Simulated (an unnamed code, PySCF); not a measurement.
Al(F)(Cl)2(OH2) (AlCl₂FH₂O), SMILES O.[F][Al]([Cl])[Cl] (of its parts, which are bonded in the computed structure), neutral, multiplicity 1. Atoms are numbered in the order given.

```xyz
7

Al     0.2405    -0.1416    -0.1649
F      1.7228    -0.9232    -0.1655
Cl    -0.2744     0.9253     1.5839
Cl    -0.4776     0.5596    -2.0005
O     -0.7593    -1.7738     0.2671
H     -1.2035    -1.6886     1.1266
H     -0.1474    -2.5261     0.3222
```
Charge 0, spin multiplicity 1.

Geometry optimised at ωB97X-D3(BJ)/def2-SVP.

Two levels are set side by side: PBE-D3(BJ)/def2-SVP (unnamed code) and ωB97X-D3(BJ)/def2-SVP (PySCF). Each level has its own optimised geometry; the coordinates shown are those of the second. Frequencies come from the Hessian of PySCF at each geometry. Differences are taken from unrounded values.

```tsv
quantity	ωB97X-D3(BJ)
mean bond length (Å)	1.631
bond Al1–F2 (Å)	1.676
bond Al1–Cl3 (Å)	2.112
bond Al1–Cl4 (Å)	2.092
bond Al1–O5 (Å)	1.962
bond O5–H6 (Å)	0.971
bond O5–H7 (Å)	0.971
highest harmonic wavenumber (cm⁻¹)	3874
mean harmonic wavenumber (cm⁻¹)	930
zero-point energy (kcal/mol)	19.94
```

Problem. What does PBE-D3(BJ) give, and how far is it from ωB97X-D3(BJ)? (An estimate is asked for; the answer gives what the named calculation found.)

Solution. 
| quantity | PBE-D3(BJ) | PBE-D3(BJ) minus ωB97X-D3(BJ) |
|---|---|---|
| mean bond length (Å) | 1.646 | 0.015 |
| bond Al1–F2 (Å) | 1.688 | 0.012 |
| bond Al1–Cl3 (Å) | 2.133 | 0.020 |
| bond Al1–Cl4 (Å) | 2.106 | 0.014 |
| bond Al1–O5 (Å) | 1.981 | 0.019 |
| bond O5–H6 (Å) | 0.983 | 0.012 |
| bond O5–H7 (Å) | 0.982 | 0.011 |
| highest harmonic wavenumber (cm⁻¹) | 3694 | -180 |
| mean harmonic wavenumber (cm⁻¹) | 894 | -36 |
| zero-point energy (kcal/mol) | 19.18 | -0.76 |

Exact exchange shortens and stiffens bonds; PBE has none. Differences between two approximate levels are no errors against the true value.
